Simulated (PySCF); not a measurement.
Two species compared at the same levels of theory.

First species: 2-methylbenzotriazole, C₇H₇N₃.
Atom-mapped SMILES: `[CH3:1][n:2]1[n:3][c:4]2[cH:5][cH:6][cH:7][cH:8][c:9]2[n:10]1` (hydrogens: H11, H12, H13 on C1; H14 on C5; H15 on C6; H16 on C7; H17 on C8)

Second species: C5H6N2O2.
SMILES: `n1c(C)c[nH]c1C(=O)O`

Levels: PBE0/pcSseg-1 for dipole moment, HOMO energy, LUMO energy and HOMO–LUMO gap; GFN2-xTB for rotational constant A and rotational constant C. Geometries: GFN2-xTB. Each structure is a single optimised conformer of the isolated species, non-relativistic unless stated; the electronic structure was computed with PySCF and density fitting.

The conformers computed, where there is a choice (atom-mapped SMILES and torsion angles):
- `[CH3:1][c:2]1[cH:3][nH:4][c:5]([C:6](=[O:7])[OH:8])[n:9]1`: N4–C5–C6–O7 0°, H–O8–C6–C5 180°

| property | column X | column Y |
| --- | --- | --- |
| dipole moment | 0.84 D | 2.26 D |
| HOMO energy | -6.70 eV | -6.89 eV |
| LUMO energy | -1.36 eV | -1.16 eV |
| HOMO–LUMO gap | 5.34 eV | 5.73 eV |
| rotational constant A | 3.977 GHz | 4.214 GHz |
| rotational constant C | 0.847 GHz | 0.878 GHz |

Which column belongs to which species?

Column X is the first species and column Y the second. The first has 17 atoms and 70 electrons, the second 15 and 66.

How does each property change from the first species to the second?

dipole moment +1.42 D; HOMO energy -0.19 eV; LUMO energy +0.20 eV; HOMO–LUMO gap +0.39 eV; rotational constant A +0.237 GHz; rotational constant C +0.031 GHz.

On the first: In atomic units the dipole is 0.33 e·bohr (1 au = 2.5417 D).

On the second: The dipole equals about 7.5 × 10⁻³⁰ C·m (1 D = 3.33564 × 10⁻³⁰ C·m).

Of two timed runs behind this (PBE0/pcSseg-1 NMR shielding; inputs of 15 to 17 atoms), the shorter took 23 s of wall time and the longer 27 s, on one thread of Arm Neoverse V2 (where recorded). Some hosts were shared, so the times are rough.
